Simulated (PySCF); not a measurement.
PySCF input:

```python
from pyscf import gto, scf, mp, cc as ccmod

mol = gto.M(
    atom='''
    O    -0.90817087   -0.60113466   -0.89647136
    S    -0.08680052   -0.06701727    0.18179398
    O    -0.11007442    1.38924843    0.21833580
    O     1.27161202   -0.59249344    0.14748729
    H    -0.63812544   -0.49268628    1.33648235
    ''',
    basis='cc-pvdz',
    charge=0,
    spin=1,
    verbose=4,
)

mf = scf.UHF(mol)
mf.conv_tol = 1e-10
mf.max_cycle = 100
mf.kernel()
mo, _, stable, _ = mf.stability(return_status=True)
if not stable:
    mf.kernel(mf.make_rdm1(mo, mf.mo_occ))
mp2 = mp.MP2(mf, frozen=8).run()
cc = ccmod.CCSD(mf, frozen=8)
cc.max_cycle = 100
cc.kernel()
et = cc.ccsd_t()
print(f'E(CCSD(T)) = {cc.e_tot + et:.9f}')
```

Problem. What final total energy does it print?

Solution. -623.18295 Eh (CCSD(T)/cc-pVDZ).

This is the isomer with hydrogen on sulfur, which need not be the lowest of its formula. Its geometry has C3v symmetry, but the UHF reference breaks it: one oxygen has a Mulliken charge of -0.15 e, the other two -0.58 e. The energy belongs to this broken-symmetry solution.
